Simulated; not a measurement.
Program: an electronic-structure code.

input.yaml

```yaml
crystal:
  periodic: [false, false, false]
  atoms:
    - { symbol: Ge, position_ang: [-0.891699, 0.209848, -0.245591] }
    - { symbol: Br, position_ang: [0.108753, 0.405872, 1.887012] }
    - { symbol: H, position_ang: [-0.803456, -1.267279, -0.64088] }
    - { symbol: H, position_ang: [-2.346224, 0.668042, -0.048076] }
    - { symbol: H, position_ang: [-0.118391, 1.143522, -1.182165] }
    - { symbol: H, position_ang: [1.902586, -0.444118, 0.544868] }
    - { symbol: F, position_ang: [2.148431, -0.715887, -0.315167] }
basis:
  gaussian: { orbitals: def2-SVP }
hamiltonian:
  xc: b3lyp
neb:
  order_check: false
  images: 5
  f_tol: 0.05
  max_iterations: 8
  spring: 0.1
  final_atoms:
    - { symbol: Ge, position_ang: [-0.73704554, -0.13011607, -0.87170253] }
    - { symbol: Br, position_ang: [1.81468665, 0.86591942, 2.60333734] }
    - { symbol: H, position_ang: [-1.05637421, -1.14412022, -1.98052943] }
    - { symbol: H, position_ang: [-1.8599373, -0.00793945, 0.16889808] }
    - { symbol: H, position_ang: [-0.26554309, 1.22548077, -1.41835617] }
    - { symbol: H, position_ang: [1.45270633, 0.00646839, 1.50726133] }
  initial_path: idpp
```

Launched with:

```bash
$ dft run input.yaml --threads 2 --pin off --max-ram 3072MiB --backend cpu --events-out ev --progress --plain --runs-dir out
```

What does the program answer?

The input was rejected before any iteration.

```
Error: invalid value for `neb.final_atoms`: lists 6 atoms but crystal.atoms has 7 — the final endpoint must contain the same atoms in the same order
```

Run time: the B3LYP/def2-SVP path search behind this (7 atoms in its input) lasted 0.02 s of wall time on 2 threads of Arm Neoverse V1. The host was shared, so the time is rough. The program was a development build.
